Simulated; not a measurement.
Saddle point of C2H7GaS, singlet (C₂H₇GaS ([CH3][CH2][GaH][SH]) → GaHS ([S][GaH]) + C₂H₆ (CC); bonds formed: C2–H5; bonds broken: Ga1–C2, S4–H5), PBE0-D4/def2-TZVP structure:

Ga1  (-0.695, 0.104, 1.631)
C2  (0.592, -0.355, -0.075)
C3  (-0.217, -0.031, -1.323)
S4  (0.441, 1.782, 2.214)
H5  (0.785, 0.728, 0.870)
H6  (-1.883, -0.881, 1.713)
H7  (1.649, -0.095, -0.223)
H8  (0.623, -1.429, 0.151)
H9  (-1.249, -0.388, -1.248)
H10  (-0.259, 1.049, -1.488)
H11  (0.212, -0.484, -2.221)
(Å)

Energies are electronic, without zero-point energy. Barriers and step energies count from the start structure reached by relaxing down the imaginary mode; all methods use the PBE0-D4 structures, on which another method's saddle can fall below an end. Basis: def2-TZVPP, with def2-QZVPP for the basis limit; cores frozen in the correlated methods. Filled d shells of the heavier atoms are correlated. The def2 sets are not built for correlating such inner shells, so the correlated values are less sure here. B3LYP uses VWN-RPA correlation. Extrapolation: Hartree–Fock as exp(−7.88 √X), correlation as X^−2.97.

```json
{"method": "SPW92", "barrier (kcal/mol)": "38.15", "step energy (kcal/mol)": "12.57"}
{"method": "PBE-D4", "barrier (kcal/mol)": "42.53", "step energy (kcal/mol)": "8.50"}
{"method": "BLYP-D4", "barrier (kcal/mol)": "?", "step energy (kcal/mol)": "5.65"}
{"method": "r2SCAN-D4", "barrier (kcal/mol)": "45.29", "step energy (kcal/mol)": "9.66"}
{"method": "B97M-V", "barrier (kcal/mol)": "47.59", "step energy (kcal/mol)": "7.07"}
{"method": "PBE0-D4", "barrier (kcal/mol)": "47.25", "step energy (kcal/mol)": "11.07"}
{"method": "B3LYP-D4", "barrier (kcal/mol)": "49.91", "step energy (kcal/mol)": "8.00"}
{"method": "r2SCAN0-D4", "barrier (kcal/mol)": "48.69", "step energy (kcal/mol)": "11.38"}
{"method": "BHLYP-D4", "barrier (kcal/mol)": "55.62", "step energy (kcal/mol)": "10.67"}
{"method": "CAM-B3LYP-D4", "barrier (kcal/mol)": "52.84", "step energy (kcal/mol)": "10.58"}
{"method": "wB97X-V", "barrier (kcal/mol)": "53.29", "step energy (kcal/mol)": "12.54"}
{"method": "wB97M-V", "barrier (kcal/mol)": "51.61", "step energy (kcal/mol)": "10.98"}
{"method": "B2PLYP", "barrier (kcal/mol)": "50.49", "step energy (kcal/mol)": "7.93"}
{"method": "PBE-QIDH", "barrier (kcal/mol)": "?", "step energy (kcal/mol)": "12.19"}
{"method": "RPA on PBE", "barrier (kcal/mol)": "51.06", "step energy (kcal/mol)": "9.32"}
{"method": "HF", "barrier (kcal/mol)": "66.10", "step energy (kcal/mol)": "9.88"}
{"method": "MP2", "barrier (kcal/mol)": "?", "step energy (kcal/mol)": "10.46"}
{"method": "CCSD", "barrier (kcal/mol)": "54.71", "step energy (kcal/mol)": "11.23"}
{"method": "CCSD(T)", "barrier (kcal/mol)": "51.23", "step energy (kcal/mol)": "10.25"}
```

(1) Fill in the withheld barriers. (An estimate is asked for; the value comes from the calculation.)

T1 diagnostic: at most 0.017. The start structure is not quite a true minimum (one mode of 26i cm⁻¹).

## Answers

(1) By the calculation: BLYP-D4 46.31; PBE-QIDH 50.06; MP2 49.07 kcal/mol. Each is the energy of the saddle less that of the start structure, by the same method.

For comparison, the barrier by CCSD(T) at an estimated basis limit (MP2 extrapolated from triple and quadruple zeta, plus CCSD(T) − MP2 in triple zeta) is 50.35 kcal/mol.

Labels in which every atom is bracketed show which atoms are joined, not bond orders.

For scale, one of the runs: CCSD(T)/def2-TZVPP, 250 basis functions, launched by `dft run in.yaml --threads 8 --pin off --events-out ev --progress --plain --max-ram 19148MiB`. Hardware: 8 CPU threads of an Intel Xeon Platinum 8259CL, shared host. Wall time 64 s; peak host memory 5.2 GiB.
